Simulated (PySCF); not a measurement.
Geometry (Å), X unknown:
```json
{"atom": "X1", "x": "0.00", "y": "0.00", "z": "-1.33"}
{"atom": "N2", "x": "0.04", "y": "-0.01", "z": "0.84"}
{"atom": "C3", "x": "0.05", "y": "-0.01", "z": "1.99"}
{"atom": "C4", "x": "0.07", "y": "-0.02", "z": "3.44"}
{"atom": "H5", "x": "0.14", "y": "1.01", "z": "3.82"}
{"atom": "H6", "x": "0.93", "y": "-0.60", "z": "3.80"}
{"atom": "H7", "x": "-0.86", "y": "-0.47", "z": "3.82"}
{"atom": "Si8", "x": "-0.05", "y": "0.00", "z": "-3.65"}
{"atom": "H9", "x": "1.30", "y": "0.22", "z": "-4.26"}
{"atom": "H10", "x": "-0.94", "y": "1.08", "z": "-4.21"}
{"atom": "H11", "x": "-0.56", "y": "-1.29", "z": "-4.22"}
```

Total charge 0, multiplicity 1, PBE0-D3(BJ)/def2-SVP geometry.

GIAO shieldings of the other atoms, PBE0, x2c-TZVPall-2c with free s on X and pcSseg-1 elsewhere, two-component X2C with screened spin–orbit coupling, gas phase (PySCF).

```json
{"atoms": "N2", "spin-free (ppm)": "21.9", "with spin–orbit (ppm)": "-18.4"}
{"atoms": "C3", "spin-free (ppm)": "70.8", "with spin–orbit (ppm)": "66.7"}
{"atoms": "C4", "spin-free (ppm)": "183.1", "with spin–orbit (ppm)": "183.0"}
{"atoms": "H5/H6/H7", "spin-free (ppm)": "29.15", "with spin–orbit (ppm)": "29.36"}
{"atoms": "H9/H10/H11", "spin-free (ppm)": "27.99", "with spin–orbit (ppm)": "27.32"}
```

The difference holds spin–orbit coupling.

Task: What is X, and roughly what is its own shielding with spin–orbit coupling?

Result: X is gold (Au); σ = 11820 ppm at X1. The compound is Au(NCMe)(SiH3) (SMILES CC#[N]->[Au][SiH3]).

Cost: of two timed runs behind this (inputs of 11 atoms), the shorter needed 80 s of wall time and the longer 6.1 min, on one thread of Arm Neoverse V1. The hosts were shared, so the times are rough.
